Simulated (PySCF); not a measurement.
PySCF 2.14 output of an unrestricted B3LYP calculation on a single atom or ion in cc-pVDZ-X2C, with the spin-free X2C one-electron Hamiltonian (Gaussian nucleus):

```
SCF conv_tol = 1e-09
number electrons alpha = 51  beta = 49
    P. J. Stephens, F. J. Devlin, C. F. Chabalowski, and M. J. Frisch.,  J. Phys. Chem. 98, 11623 (1994)
cycle= 1 E= -34728.8797549893  delta_E= -0.0186  |g|= 0.219  |ddm|= 0.701
cycle= 2 E= -34728.8637982847  delta_E= 0.016  |g|= 0.398  |ddm|= 0.316
cycle= 3 E= -34728.8863285736  delta_E= -0.0225  |g|= 0.00634  |ddm|= 0.184
cycle= 4 E= -34728.8863337866  delta_E= -5.21e-06  |g|= 0.0013  |ddm|= 0.00433
cycle= 5 E= -34728.8863340712  delta_E= -2.85e-07  |g|= 8.23e-05  |ddm|= 0.00142
cycle= 6 E= -34728.8863340743  delta_E= -3.07e-09  |g|= 1.07e-05  |ddm|= 0.000261
cycle= 7 E= -34728.8863340744  delta_E= -1.6e-10  |g|= 4.51e-06  |ddm|= 6.81e-05
converged SCF energy = -34728.8863340744  <S^2> = 2.0016768  2S+1 = 3.0011176
```

The run itself started from symmetry-adapted Hartree-Fock orbitals and held the occupation by maximum overlap, on a logarithmic radial grid, so the iterations belong to that start.

Problem. Which element, charge and spin multiplicity is this?

Solution. Fm (fermium, neutral), multiplicity 3; the state was [Rn] 5f12 7s2, one real determinant.

⟨L²⟩ = 24.02 against 30 for a pure H term, so this real determinant mixes terms. Spin-orbit coupling, absent here, splits the open shell strongly.
